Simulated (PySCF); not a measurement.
One of the candidates below gave these computed data.

All candidates are C4H6S2Si.

* Dipole: 1.01 D [wB97X-D/def2-SVPD]
* 13C NMR: chemical shifts (computed TMS as zero) by class: 146.7 (1 C), 132.2 (1 C), 131.2 (1 C), 130.2 (1 C) ppm [GIAO PBE0/pcSseg-1]
* NMR, other nuclei: isotropic shieldings of nuclei other than C and H, by class: 408 (1 Si), 270 (1 S), 608 (1 S) ppm [GIAO PBE0/pcSseg-1]
* 1H NMR: chemical shifts (computed TMS as zero) by class: 7.16 (1 H), 7.08 (1 H), 6.91 (1 H), 4.85 (3 H) ppm [GIAO PBE0/pcSseg-1]
* Polarisability: 110.3 au [wB97X-D/def2-SVPD]
* Rotational structure: rotational constants A, B, C: 3.414, 1.057, 0.815 GHz [GFN2-xTB]
* Triplet: lowest triplet excitation (Tamm–Dancoff): 3.48 eV [TDA wB97X-D/def2-SVPD]
* UV, first state: lowest singlet excitation: 4.79 eV (259 nm, f = 0.002) [TDDFT wB97X-D/def2-SVPD]
* UV, strongest line: among the 8 lowest singlet transitions: S2 at 5.01 eV (247 nm, f = 0.206) [TDDFT wB97X-D/def2-SVPD]

Gas-phase values; electronic properties from PySCF, density fitting. Levels stand in brackets. Isolated species at its GFN2-xTB geometry (one conformer only). NMR classes are plain means over equivalent atoms (diastereotopic ones count apart unless rotation or inversion swaps them), as if these changed places fast.

Problem. Which candidate is it?
A. `[SiH3]Sc1cccs1`
B. `C#C[C@@H]1CS[SiH2]S1`
C. `[SiH3]Sc1ccsc1`

Solution. A. It is `[SiH3]Sc1cccs1`. Numbering: `[SiH3:1][S:2][c:3]1[cH:4][cH:5][cH:6][s:7]1`. Its formula, C4H6S2Si, gives 3 degrees of unsaturation: 1 ring and 2 π bonds in the structure found (Kekulé form). 4 carbons fall into 4 classes; from least to most shielded: substituted aromatic carbon [C3] (146.7 ppm), aromatic CH carbon [C5] (132.2 ppm), aromatic CH next to a ring sulfur [C6] (131.2 ppm), aromatic CH carbon [C4] (130.2 ppm). Hydrogen classes from least to most shielded: 1 H on an aromatic CH carbon, C5 (7.16 ppm), 1 H on an aromatic CH carbon, C4 (7.08 ppm), 1 H on an aromatic CH next to a ring sulfur, C6 (6.91 ppm), 3 H on an SiH3 silicon, Si1 (4.85 ppm). The other shieldings belong to: 408 ppm, SiH3 silicon [Si1]; 270 ppm, thiophene-type sulfur [S7]; 608 ppm, sulfur bonded to C and Si [S2]. By its constants the optimised geometry is an asymmetric top.

The others, at the same levels:
- `[SiH3]Sc1ccsc1` fails: its computed 13C shifts are 136.7 (1 C), 134.6 (1 C), 133.6 (1 C), 122.8 (1 C) ppm, 1H shifts are 7.26 (1 H), 7.11 (1 H), 6.41 (1 H), 4.77 (3 H) ppm and rotational constant A is 3.684 GHz (against 3.414 GHz).
- `C#C[C@@H]1CS[SiH2]S1` fails: its computed 13C shifts are 86.1 (1 C), 84.7 (1 C), 47.7 (1 C), 45.5 (1 C) ppm, 1H shifts are 5.54 (1 H), 5.47 (1 H), 4.18 (1 H), 3.18 (1 H), 2.92 (1 H), 2.11 (1 H) ppm and rotational constant A is 1.869 GHz (against 3.414 GHz).

Each candidate is one conformer, not necessarily the lowest. The conformers computed, where there is a choice (atom-mapped SMILES and torsion angles):
- `[SiH3:1][S:2][c:3]1[cH:4][cH:5][cH:6][s:7]1`: Si1–S2–C3–C4 -176°
- `[SiH3:1][S:2][c:3]1[cH:4][cH:5][s:6][cH:7]1`: Si1–S2–C3–C4 -177°

The conformers of `C#C[C@@H]1CS[SiH2]S1` aren't listed.

Timing: 6 timed runs behind this (inputs of 13 atoms) took 19 to 40 s of wall time each (median 25 s), on one thread of Arm Neoverse V2 (where recorded). For example: PBE0/pcSseg-1 NMR shielding (3 runs), 19 to 22 s each; TDDFT PBE0/def2-SVPD, 28 s; TDDFT wB97X-D/def2-SVPD, 40 s. This isn't a like-for-like benchmark. Some hosts were shared with other jobs, which can slow a run.
